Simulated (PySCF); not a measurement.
Isomers of C10H14. Method: PBE0-D3(BJ)/def2-SVP geometry optimisation, gas phase (PySCF). Energies are electronic, without zero-point or thermal terms, for one conformer each. No frequencies were run at this level. Point groups hold within 0.08 Å.

Problem. Order them by energy at this level, lowest first, and give relative energies in kcal/mol.
A. `[CH3:1][CH2:2][c:3]1[cH:4][cH:5][cH:6][c:7]([CH2:8][CH3:9])[cH:10]1` with C1–C2–C3–C4 90°, C6–C7–C8–C9 91°
B. `[CH3:1]/[CH:2]=[CH:3]/[CH:4]=[CH:5]\[C:6]#[C:7][CH:8]([CH3:9])[CH3:10]` with C2–C3–C4–C5 180°
C. `[CH:1]#[C:2]/[C:3]1=[CH:4]\[CH2:5][CH2:6][CH2:7][CH2:8][CH2:9][CH2:10]1` with C3–C4–C5–C6 -88°, C4–C5–C6–C7 48°, C5–C6–C7–C8 -80°, C6–C7–C8–C9 113°

Solution. A (0.0), B (69.9), C (71.7).

As drawn, the lowest has an aromatic ring, which the highest lacks; the highest has a C≡C bond and a C=C bond outside aromatic rings, which the lowest lacks. Neighbours under 2.5 kcal/mol apart (C/C=C/C=C\C#CC(C)C and C#C/C1=C\CCCCCC1) can change places with a better method, another conformer or zero-point energy.

```tsv
SMILES	E (Eh)	E rel (kcal/mol)	dipole (D)	point group	A, B, C (MHz)
CCc1cccc(CC)c1	-388.77997	0.0	0.34	C2	2277, 825.9, 666.3
C/C=C/C=C\C#CC(C)C	-388.66862	69.9	0.90	C1	2136, 513.6, 426.6
C#C/C1=C\CCCCCC1	-388.66572	71.7	1.07	C1	1567, 1363, 1015
```

Time and hardware: 3 timed runs behind this (PBE0-D3(BJ)/def2-SVP geometry optimisation; inputs of 24 atoms) needed 2.5 to 3.1 min of wall time each, on one thread of Arm Neoverse V2 (where recorded). Some hosts were shared, so the times are rough.
